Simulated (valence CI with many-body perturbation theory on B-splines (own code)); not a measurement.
**Cn30+: fill in the table**

Level of theory: relativistic CI+MBPT: four valence electrons over a frozen Dirac-Fock core [Xe] 4f14 5d10, a basis of 7 s, 7 p, 7 d, 7 f, 4 g, 2 h functions for each j, with the one-electron correlation potential Σ1 (screened to all orders), the two-electron term Σ2, the three-electron term Σ3, Breit, model QED; selected single and double excitations, second order for the rest, scaled by the run's own slope (own B-spline code, finite nucleus).

The last digits are not significant, and no measured levels were compared; by estimate large intervals hold to a few tenths of a per cent, small ones and those within an open d or f shell to about a per cent. The start configuration was taken from a lighter ion of the sequence.

| Level | E (cm⁻¹) |
| --- | --- |
| (5f5/2^4) J=4 | 0.0 |
| (5f5/2^4) J=2 | 20491 |
| (5f5/2^3 5f7/2) J=5 [a] | ? |
| (5f5/2^3 6s) J=4 | ? |
| (5f5/2^4) J=0 | 63869 |
| (5f5/2^3 5f7/2) J=4 [a] | 67043 |
| (5f5/2^3 5f7/2) J=1 [a] | ? |
| (5f5/2^3 5f7/2) J=6 [a] | 73278 |
| (5f5/2^3 6s) J=5 | 73766 |
| (5f5/2^3 5f7/2) J=3 [a] | 77241 |
| (5f5/2^3 5f7/2) J=7 | 77939 |
| (5f5/2^3 5f7/2) J=2 [a] | ? |
| (5f5/2^3 5f7/2) J=3 [b] | 80291 |
| (5f5/2^3 5f7/2) J=8 | 81023 |
| (5f5/2^3 5f7/2) J=2 [b] | ? |
| (5f5/2^3 6s) J=1 | ? |
| (5f5/2^3 5f7/2) J=5 [b] | 94522 |
| (5f5/2^3 6s) J=2 [a] | 96265 |
| (5f5/2^3 5f7/2) J=4 [b] | 105320 |
| (5f5/2^3 6s) J=2 [b] | 107440 |

Levels are named by their leading jj configuration (3d3/2^4 stands for four electrons in 3d with j = 3/2), which in mixed levels can hold well under half, so a name can repeat and another be missing. Letters in brackets count levels of one name in rising energy.

Q: The levels stand in rising order. What does the calculation give for the missing energies?

A: (5f5/2^3 5f7/2) J=5 [a] 54175; (5f5/2^3 6s) J=4 61169; (5f5/2^3 5f7/2) J=1 [a] 70349; (5f5/2^3 5f7/2) J=2 [a] 78081; (5f5/2^3 5f7/2) J=2 [b] 86229; (5f5/2^3 6s) J=1 91018.

The run behind this took 4.1 min (wall time) on one thread of Intel Xeon at 2.3 GHz. The host was shared with other jobs, which can slow a run.
